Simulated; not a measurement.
A geometry optimisation was started from the structure below. WF3Cl3, start shape: trigonal prismatic.

```xyz
7

W      0.0000     0.0000     0.1219
F      1.5921     0.0000     1.5058
F     -0.7960     1.3788     1.5058
F     -0.7960    -1.3788     1.5058
Cl     1.9192     0.0000    -1.5465
Cl    -0.9596     1.6621    -1.5465
Cl    -0.9596    -1.6621    -1.5465
```
Charge 0, spin multiplicity 1.

Task: Does this structure survive relaxation with B3LYP (VWN5)/def2-TZVP with def2 ECPs, restricted, and what comes out?

Result: After 7 energy evaluations the energy has fallen by 333.0 kJ/mol and the intended bonds are there, in a shape that is trigonal prismatic. The end point (C3v): first-order saddle, 85i cm⁻¹. The lowest imaginary mode moves mainly F2, F3, F4. The symmetry of the start probably held the run here.
Pushed off the saddle, the structure relaxes by a further 64.8 kJ/mol and now the bonds are those of the previous point, in a shape that is octahedral, trans Cl/F, Cl/F, Cl/F (now against before: sorted bond angles differing by up to 45°). The end point (C3v): minimum.

Final geometry:
```xyz
7

W      0.0000    -0.0001     0.0514
F      1.1471    -0.9408     1.1795
F      0.2414     1.4638     1.1793
F     -1.3880    -0.5229     1.1799
Cl     1.7941     0.6760    -1.1969
Cl    -1.4828     1.2156    -1.1966
Cl    -0.3117    -1.8919    -1.1968
```

Another start of this set ends 6.26 kJ/mol lower at this level (octahedral, trans Cl/Cl, Cl/F, F/F; that end against this one: sorted bond angles differing by up to 91°; C2v). Spin–orbit coupling is left out, which matters for heavy atoms. Bonds are judged by distance (1.2 times the sum of covalent radii, 1.32 for bridging hydrogen, 1.5 where pieces are held stiffly; atoms across a flat four-ring of two O, N, S or halogen bridges, and doubly bridged s-block atoms, are not joined).
